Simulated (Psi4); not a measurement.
Psi4 was given this input:
```
memory 2 GB

molecule mol {
0 2
  O     0.003210    0.037124    1.100777
  C    -0.004705    1.132784    0.306132
  C     0.006077   -1.038904    0.290733
  C    -0.006685    0.732466   -0.983357
  C     0.000199   -0.672687   -1.022982
  H    -0.008057    2.094604    0.774367
  H     0.012330   -2.003975    0.757835
  H     0.000727   -1.309578   -1.881567
}

set basis cc-pvdz
set reference uhf
set freeze_core true

energy('ccsd')
print_variables()
```

Q: What does this run give for the coupled-cluster correlation energy (without the perturbative part), number of basis functions, nuclear repulsion energy, total energy, SCF-reference <S^2>, MP2 correlation energy?

A: 
* **coupled-cluster correlation energy (without the perturbative part)**: -0.6950 Eh
* **number of basis functions**: 85
* **nuclear repulsion energy**: 153.5176 Eh
* **total energy**: -228.6836 Eh
* **SCF-reference <S^2>**: 1.061
* **MP2 correlation energy**: -0.6499 Eh

These values belong to the state on which the SCF converged, which isn't shown to be the lowest.
